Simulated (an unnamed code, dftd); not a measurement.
System: Si₂H₄F, charge 0, doublet. Si2H4F (SMILES F[SiH2][SiH2], doublet).
B3LYP-D3(BJ)/def2-TZVP minimum from the unnamed code:
```xyz
7

Si    -1.5396    -0.0973     0.2337
Si     0.7871    -0.2603     0.1702
F      1.3526     0.7467    -0.9541
H     -2.0757     1.1200     0.8924
H     -2.1847    -1.3093     0.7991
H      1.1770    -1.6383    -0.2047
H      1.4445     0.1148     1.4446
```
Charge 0, spin multiplicity 2.

Property: atomisation energy (electronic, to ground-state atoms), in kJ/mol. Radicals and triplets start from unrestricted determinants; spin-orbit coupling is neglected. CBS(X,Y): correlation extrapolated as X^-3, Hartree-Fock from the larger set. A bracket is a step between two methods taken in the basis named. The functionals are non-relativistic, so their misses hold any scalar relativity. '+ core + X2C': CCSD(T) terms for core correlation (cc-pwCVTZ, 1s frozen past Ne) and scalar relativity (cc-pVTZ-DK). For partners of very few electrons the exact lower level stands in for a higher one.

Compared with CCSD(T)/CBS(cc-pV(T+d)Z,cc-pV(Q+d)Z) + [CCSDT(Q) - CCSD(T)]/cc-pV(D+d)Z + core + X2C (unnamed code).

Q: Which of these levels comes closest to it, and on which side of it does each of the other two fall? B3LYP-D4/def2-TZVPD (unnamed code + dftd4); wB97X-V/def2-TZVPD (unnamed code); CAM-B3LYP-D3(BJ)/def2-TZVPD (unnamed code + dftd3).

A: CAM-B3LYP-D3(BJ)/def2-TZVPD (2087.5 kJ/mol, difference 2.7) comes closest. The other two are about equally far off, on opposite sides: B3LYP-D4/def2-TZVPD (2075.2 kJ/mol, difference -9.6) lies below and wB97X-V/def2-TZVPD (2095.2 kJ/mol, difference 10.4) above.
